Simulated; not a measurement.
All-electron atom: Pa+ in [Rn] 5f2 7s1 7p1 (not the ground configuration). Method: Dirac Kohn-Sham, PBE, spin-unpolarised, spherical densities, finite nucleus; open shells fill j = l - 1/2 first; Fermi nuclear charge, rms radius 5.6995 fm; computed with a radial shooting solver on a logarithmic mesh with Libxc functionals.

Normalised radial functions P(r) = r R(r) (large component), r in bohr:

r           6p1/2    5f5/2    7p1/2
0.002029   0.0194   0.0000   0.0066
0.002381   0.0228   0.0000   0.0078
0.002816   0.0271   0.0000   0.0093
0.003305   0.0320   0.0000   0.0110
0.00391    0.0382   0.0000   0.0131
0.004588   0.0452   0.0000   0.0155
0.005384   0.0535   0.0000   0.0183
0.006369   0.0638   0.0000   0.0219
0.007474   0.0753   0.0000   0.0258
0.008771   0.0883   0.0001   0.0302
0.01038    0.1035   0.0001   0.0354
0.01218    0.1191   0.0002   0.0408
0.0144     0.1358   0.0004   0.0465
0.0169     0.1507   0.0007   0.0516
0.01984    0.1628   0.0013   0.0557
0.02346    0.1696   0.0023   0.0581
0.02754    0.1672   0.0038   0.0573
0.03257    0.1514   0.0066   0.0518
0.03822    0.1203   0.0109   0.0412
0.04486    0.0715   0.0178   0.0244
0.05306    0.0023   0.0290   0.0007
0.06227   -0.0751   0.0452  -0.0258
0.07307   -0.1523   0.0687  -0.0522
0.08644   -0.2145   0.1031  -0.0735
0.1014    -0.2352   0.1466  -0.0805
0.12      -0.1973   0.2033  -0.0673
0.1408    -0.0988   0.2648  -0.0335
0.1653     0.0461   0.3268   0.0163
0.1955     0.2070   0.3809   0.0713
0.2294     0.3127   0.4071   0.1071
0.2692     0.3197   0.3934   0.1087
0.3185     0.1950   0.3229   0.0648
0.3737    -0.0257   0.1979  -0.0116
0.4421    -0.2854   0.0124  -0.1002
0.5188    -0.4597  -0.1979  -0.1573
0.6088    -0.4798  -0.4152  -0.1588
0.7202    -0.3022  -0.6186  -0.0901
0.8451     0.0161  -0.7613   0.0253
0.9997     0.4038  -0.8407   0.1569
1.173      0.7140  -0.8483   0.2464
1.377      0.8899  -0.8001   0.2664
1.629      0.9041  -0.7055   0.1982
1.911      0.7827  -0.5904   0.0594
2.243      0.5890  -0.4671  -0.1207
2.653      0.3774  -0.3440  -0.3112
3.113      0.2143  -0.2430  -0.4561
3.683      0.1010  -0.1588  -0.5419
4.322      0.0417  -0.0987  -0.5462
5.072      0.0142  -0.0561  -0.4783
6          0.0036  -0.0275  -0.3587
7.041      0.0007  -0.0123  -0.2369
8.262      0.0001  -0.0047  -0.1342
9.774      0.0000  -0.0014  -0.0609
11.47      0.0000  -0.0004  -0.0233
13.57      0.0000  -0.0001  -0.0067
15.92      0.0000  0.0000  -0.0016

6p1/2: eigenvalue -36.534 eV, 4 radial nodes at r = 0.0533, 0.158, 0.368, 0.839 bohr, <r> = 1.69 bohr, 90 % of the charge inside 2.42 bohr. 5f5/2: eigenvalue -10.568 eV, 1 radial node at r = 0.447 bohr, <r> = 1.53 bohr, 90 % of the charge inside 2.49 bohr. 7p1/2: eigenvalue -6.897 eV, 5 radial nodes at r = 0.0533, 0.157, 0.366, 0.819, 2.02 bohr, <r> = 4.50 bohr, 90 % of the charge inside 6.47 bohr.

Time and hardware: the calculation behind this needed 0.29 s on one thread (processor not recorded).
